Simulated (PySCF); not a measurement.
Ranking problems on computed properties.

Each SMILES stands for a single optimised conformer of the isolated species (atoms past krypton carry core potentials, spin–orbit coupling is left out). Electronic properties by PySCF.

The conformers computed, where there is a choice (atom-mapped SMILES and torsion angles):
- `[CH3:1][CH2:2][CH2:3][CH2:4][O:5][AlH2:6]`: C1–C2–C3–C4 66°, C2–C3–C4–O5 -67°, C3–C4–O5–Al6 -31°
- `[CH3:1][CH2:2][O:3][C:4](=[O:5])[c:6]1[cH:7][cH:8][cH:9][c:10]([F:11])[cH:12]1`: C1–C2–O3–C4 179°, C2–O3–C4–O5 0°, O3–C4–C6–C7 -179°
- `[CH3:1][C:2]([CH3:3])=[C:4]([CH3:5])[CH2:6][Cl:7]`: C2–C4–C6–Cl7 -102°
- `[CH3:1][C:2](=[S:3])[N:4]([CH3:5])[CH3:6]`: C1–C2–N4–C5 -178°
- `[CH:1]#[C:2][P@+:3]([CH3:4])([AlH3-:5])[CH:6]1[CH2:7][CH2:8]1`: C2–P3–C6–C7 91°
- `[CH3:1][C@H:2]([CH2:3][F:4])[CH:5]([F:6])[F:7]`: C1–C2–C3–F4 -61°, C1–C2–C5–F6 -58°

(1) Rank by dipole moment, highest first (CAM-B3LYP/def2-SVPD at PBE0-D3(BJ)/def2-SVP geometries).
A. `C[Se](C)(I)I`
B. `C(OC(=O)c1cccc(c1)F)C`
C. `CCCC[O][AlH2]`
D. `IB(I)I`

(2) Rank by vertical ionisation energy, lowest first (ΔSCF CAM-B3LYP/def2-SVPD at PBE0-D3(BJ)/def2-SVP geometries).
A. `[F][GeH2][Br]`
B. `C[Se](C)(I)I`
C. `CCCC[O][AlH2]`
D. `CC(C)=C(C)CCl`
E. `IB(I)I`

(3) By how much do the two ends of that ranking differ?

(4) Rank by HOMO–LUMO gap, lowest first (CAM-B3LYP/def2-SVPD at PBE0-D3(BJ)/def2-SVP geometries).
A. `CCCC[O][AlH2]`
B. `[F][GeH2][Br]`
C. `IB(I)I`
D. `CC(C)=C(CCl)C`

(5) Give the two extremes of that set in kcal/mol.

(6) Rank by HOMO energy, highest first (CAM-B3LYP/def2-SVPD at PBE0-D3(BJ)/def2-SVP geometries).
A. `CC(=S)N(C)C`
B. `[F][GeH2][Br]`
C. `C#C[P@+](C)([AlH3-])C1CC1`
D. `CCCC[O][AlH2]`

(7) By how much do the two ends of that ranking differ?

(8) Rank by smallest rotational constant, lowest first (PBE0-D3(BJ)/def2-SVP).
A. `C(C)(C)=C(C)CCl`
B. `C[C@H](CF)C(F)F`
C. `[F][GeH2][Br]`
D. `Br[Se]Br`

(9) By how much do the two ends of that ranking differ?

(10) Rank by electronic spatial extent ⟨r²⟩ about the centre of nuclear charge, highest first (CAM-B3LYP/def2-SVPD at PBE0-D3(BJ)/def2-SVP geometries).
A. `CC(=S)N(C)C`
B. `CC(C)=C(C)CCl`
C. `C#C[P@+](C)([AlH3-])C1CC1`
D. `[F][GeH2][Br]`
E. `C(C)CC[O][AlH2]`

(11) By how much do the two ends of that ranking differ?

Answers

(1) A (2.59 D), C (1.52 D), B (0.70 D), D (0.00 D).

(2) B (8.52 eV), D (8.73 eV), E (9.45 eV), C (9.87 eV), A (11.21 eV).

(3) By 2.69 eV, between `[F][GeH2][Br]` and `C[Se](C)(I)I`.

(4) C (7.08 eV), D (8.91 eV), A (9.19 eV), B (9.99 eV).

(5) `IB(I)I`: 163 kcal/mol; `[F][GeH2][Br]`: 230 kcal/mol.

(6) A (-7.15 eV), C (-8.85 eV), D (-9.07 eV), B (-10.02 eV).

(7) By 2.87 eV, between `CC(=S)N(C)C` and `[F][GeH2][Br]`.

(8) D (0.812 GHz), A (1.040 GHz), B (1.498 GHz), C (1.678 GHz).

(9) By 0.866 GHz, between `[F][GeH2][Br]` and `Br[Se]Br`.

(10) C (1530 bohr²), B (1178 bohr²), E (856 bohr²), A (799 bohr²), D (601 bohr²).

(11) By 929 bohr², between `C#C[P@+](C)([AlH3-])C1CC1` and `[F][GeH2][Br]`.

Wall times: PBE0-D3(BJ)/def2-SVP geometry optimisation (4 runs, 3 to 18 atoms), 11 s to 2.2 min each on one thread; TDDFT CAM-B3LYP/def2-SVPD (8 runs, 4 to 21 atoms), 29 s to 11 min each on 1 to 2 threads. They ran on various AMD EPYC, Arm Neoverse and Intel Xeon processors (where recorded). Each time covers all that its run computed. Some hosts were shared, so the times are rough.
